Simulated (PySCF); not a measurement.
Cost against size for one kind of job: GIAO PBE0/pcSseg-1 NMR shielding, non-relativistic, gas phase (PySCF 2.14.0, density-fitted response routines); work: shieldings, charges and field gradients. Hardware: an Arm Neoverse V1 with one thread (shared host). Other jobs ran on the host; a repeat could differ by tens of per cent or more.

```
             species (SMILES)  atoms  electrons  basis functions  SCF cycles  wall time
                           NS      5         26               56          12      2.3 s
                           BP      6         24               61          11      2.3 s
                       CCBSCC     17         56              164          12       28 s
        C[Se][Se][C@@H](F)C#N     11        106              187          13       30 s
CS[Si@@H](C#[C][GeH3])C[SiH3]     20        112              241          12    2.0 min
          CC#CP(C)[Si](C)(C)C     24         86              242          14          ?
          C#CCC(C)(C)C[SiH2]P     24         86              242          14       69 s
        C#CCP([SiH3])C(C)(C)C     24         86              242          14       62 s
```

Q: Estimate the withheld figures.

A: `CC#CP(C)[Si](C)(C)C`: 70 s.

Q: With all rows, how does the wall time grow with the number of basis functions N?

A: A straight line through log(time) against log(N) has slope 2.5 between N = 56 and 242, and the rows scatter about it by a factor of about 1.3 (standard error of the fit). This is a fit to these rows, whose iteration counts differ, not the method's formal scaling.

Q: Which species took longest, and how many times the shortest run?

A: `CS[Si@@H](C#[C][GeH3])C[SiH3]`, at 2.0 min: about 52 times the shortest (2.3 s).
